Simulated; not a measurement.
Results of a calculation; reference values are marked as such.
Problem. Coulomb parameter of the 5f shell of the americium ion Am2+ in the model configuration [Rn] 5f6 7s1, as a second difference U = [E(n + 1) + E(n - 1) - 2 E(n)] / (1)^2 with all orbitals relaxed. "Bare": the charge of the atom changes with n. "Screened": the 7s shell takes up the change at fixed total charge, which measures U(5f,5f) + U(7s,7s) - 2 U(5f,7s). Code: a radial shooting solver on a logarithmic mesh with Libxc functionals. Model: scalar-relativistic Kohn-Sham, PBE, spin-unpolarised, spherical densities, finite nucleus; Fermi nuclear charge, rms radius 5.9048 fm. Estimate both.

Solution. U(bare) = 13.419 eV, U(screened by 7s) = 3.874 eV, against the Slater integral F0(5f,5f) = 19.809 eV with frozen orbitals.

Timing: 5 timed runs behind this took 0.14 to 0.15 s of wall time each (median 0.15 s), on one thread (processor not recorded).
